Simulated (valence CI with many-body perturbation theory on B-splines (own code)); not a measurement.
The numbers below are computed, except where a source is named.
**W³⁴⁺: what the settings do**

Method: valence CI with perturbative core correlation (CI+MBPT): four valence electrons over a frozen Dirac-Fock core [Kr], radial functions for each j: 6 s, 6 p, 5 d, 5 f, 1 g, with the one-electron correlation potential Σ1 (screened to all orders), the two-electron term Σ2, the three-electron term Σ3, Breit, model QED; selected single and double excitations, second order for the rest, scaled by the run's own slope (own B-spline code, finite nucleus).

No measured spectrum was set against this ion. As an estimate, large intervals hold to a few tenths of a per cent, small ones and those within an open d or f shell to about a per cent. Only levels of the ground parity were solved; by the run's estimate the other parity begins above the list, which can be wrong where configurations are misplaced.

The reference run has the lowest level (4d3/2^4) J=0 and an ionisation energy of 1456.33 eV. Its largest variational space holds 8774 state functions.

Levels are named by their leading jj configuration (3d3/2^4 stands for four electrons in 3d with j = 3/2), which in mixed levels can hold well under half, so a name can repeat and another be missing. Letters in brackets count levels of one name in rising energy.

Changed runs:
A. three-electron term on → off; scale of Σ1 1 → 0; scale of Σ2 1 → 0
B. scale of Σ1 1 → 0
C. Breit term on → off
D. scale of Σ1 1 → 3 (bad on purpose)

Excitation energies of the reference run in cm⁻¹, and shifts in cm⁻¹:

| Level | Reference | A | B | C | D |
| --- | --- | --- | --- | --- | --- |
| (4d3/2^3 4d5/2) J=1 | 116204 | -1696 | -727 | +3036 | +1446 |
| (4d3/2^3 4d5/2) J=4 | 156222 | +2095 | -743 | +3999 | +1478 |
| (4d3/2^3 4d5/2) J=2 | 157604 | +192 | -807 | +3720 | +1601 |
| (4d3/2^3 4d5/2) J=3 | 169298 | +1769 | -790 | +3736 | +1569 |
| (4d3/2^2 4d5/2^2) J=0 [a] | 261409 | -2494 | -1433 | +5810 | +2850 |
| (4d3/2^2 4d5/2^2) J=2 [a] | 266926 | -934 | -1372 | +5808 | +2730 |
| (4d3/2^2 4d5/2^2) J=4 [a] | 271264 | -387 | -1464 | +6864 | +2913 |
| (4d3/2^2 4d5/2^2) J=3 [a] | 275480 | +341 | -1447 | +6384 | +2879 |
| (4d3/2^2 4d5/2^2) J=5 | 290886 | +2444 | -1461 | +7264 | +2906 |
| (4d3/2^2 4d5/2^2) J=1 | 300662 | -146 | -1470 | +6273 | +2921 |
| (4d3/2^2 4d5/2^2) J=6 | 302089 | +3532 | -1476 | +7932 | +2937 |
| (4d3/2^2 4d5/2^2) J=3 [b] | 314465 | +2886 | -1441 | +6591 | +2866 |
| Ionisation energy (eV) | 1456.33 | -5.11 | -2.75 | +0.94 | +5.51 |

Cost: 5 timed runs behind this took 33 to 34 s of wall time each (median 33 s), on one thread of Arm Neoverse V2. The hosts were shared with other jobs.
